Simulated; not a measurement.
**Redistribution: C2H3ClO + C2H4ClI → C2H3IO + C2H4Cl2**

Species: C2H3ClO (acetyl chloride) `CC(=O)Cl`, singlet; C2H4ClI `CC(Cl)I`, singlet; C2H3IO (acetyl iodide) `CC(=O)I`, singlet; C2H4Cl2 (1,1-dichloroethane) `CC(Cl)Cl`, singlet. The partners trade Cl for I; both sit on C, so the bond types are kept.

Shapes, held fixed at every level: PBE0-D4/def2-TZVP. Programs: an electronic-structure code. The zero-point and thermal change to 298 K, harmonic and unscaled (PBE0-D4/def2-TZVP), is +0.2 kJ/mol.

```
                level                    kind  ΔH(298 K) (kJ/mol)  less CCSD(T)/def2-TZVPP core time (sum over the molecules)
  BHLYP-D4/def2-TZVPP           global hybrid                +6.8                     -0.9                               33 s
r2SCAN0-D4/def2-TZVPP           global hybrid                +5.0                     -2.7                               49 s
   wB97M-V/def2-TZVPP  range-separated hybrid                +7.7                      0.0                            1.8 min
   wB97X-V/def2-TZVPP  range-separated hybrid                +8.0                     +0.3                               75 s
    B2PLYP/def2-TZVPP           double hybrid                +4.4                     -3.3                               51 s
       MP2/def2-TZVPP     perturbation theory                +8.1                     +0.4                                  –
   CCSD(T)/def2-TZVPP   coupled cluster or CI                +7.7                      0.0                             15 min
```

The highest level, CCSD(T)/def2-TZVPP, gives ΔH(298 K) = +7.7 kJ/mol; the levels span +4.4 to +8.1. The column of differences is taken from that level and isn't an error. No measured value is set beside it here. For atoms past krypton def2 sets carry core potentials with scalar relativity. Outer-core shells of I are correlated, in sets that cover them unevenly. Core time is wall time times threads, on shared x86 and Arm servers, and rough.

Cost: 28 timed runs behind this (inputs of 7 to 8 atoms) needed 1.3 s to 2 min of wall time each (median 6 s), on 2 to 4 threads of Arm Neoverse V1 or Arm Neoverse V2 (where recorded). Among them: BHLYP-D4/def2-TZVPP single point (4 runs), 1.3 to 3.4 s each; wB97X-V/def2-TZVPP single point (4 runs), 3.5 to 9 s each; wB97M-V/def2-TZVPP single point (4 runs), 4.6 to 13 s each; PBE0-D4/def2-TZVP vibrational analysis (4 runs), 40 s to 2 min each. This isn't a like-for-like benchmark. Some hosts were shared, so the times are rough. The program was a development build.
